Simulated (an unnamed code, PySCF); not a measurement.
This PySCF input computes a CAM-B3LYP/def2-TZVPD energy:

```python
from pyscf import gto, scf, dft

mol = gto.M(
    atom='''
    B    -0.91474652   -0.10148148   -0.02466265
    N     0.52235394   -0.06411667    0.01039311
    H    -1.26973164    1.09815991    0.00322334
    H     1.12003754    0.76684294    0.04962353
    H     1.06694913   -0.90877879   -0.00228534
    ''',
    basis='def2-tzvpd',
    charge=-1,
    spin=0,
    verbose=4,
)

mf = dft.RKS(mol, xc='camb3lyp').density_fit(auxbasis='def2-universal-jkfit')
mf.grids.level = 3
mf.conv_tol = 1e-9
mf.max_cycle = 100
mf.max_memory = 1500
mf.kernel()
if not mf.converged:
    mf = mf.newton()
    mf.kernel(mf.make_rdm1())
mf.analyze()
```

Question: Write the same calculation for the unnamed code and say what it gives.

Answer: 
Unnamed-code input:
```yaml
crystal:
  periodic: [false, false, false]
  atoms:
    - {symbol: B, position_ang: [-0.91474652, -0.10148148, -0.02466265]}
    - {symbol: N, position_ang: [0.52235394, -0.06411667, 0.01039311]}
    - {symbol: H, position_ang: [-1.26973164, 1.09815991, 0.00322334]}
    - {symbol: H, position_ang: [1.12003754, 0.76684294, 0.04962353]}
    - {symbol: H, position_ang: [1.06694913, -0.90877879, -0.00228534]}
basis:
  gaussian:
    orbitals: def2-TZVPD
hamiltonian:
  xc: {name: CAM-B3LYP}
total_charge: -1
output: {forces: true}
```
It gives -81.33961 Eh, and PySCF -81.33968 Eh, a difference of 0.06 mEh, from the treatment of integrals and grids.
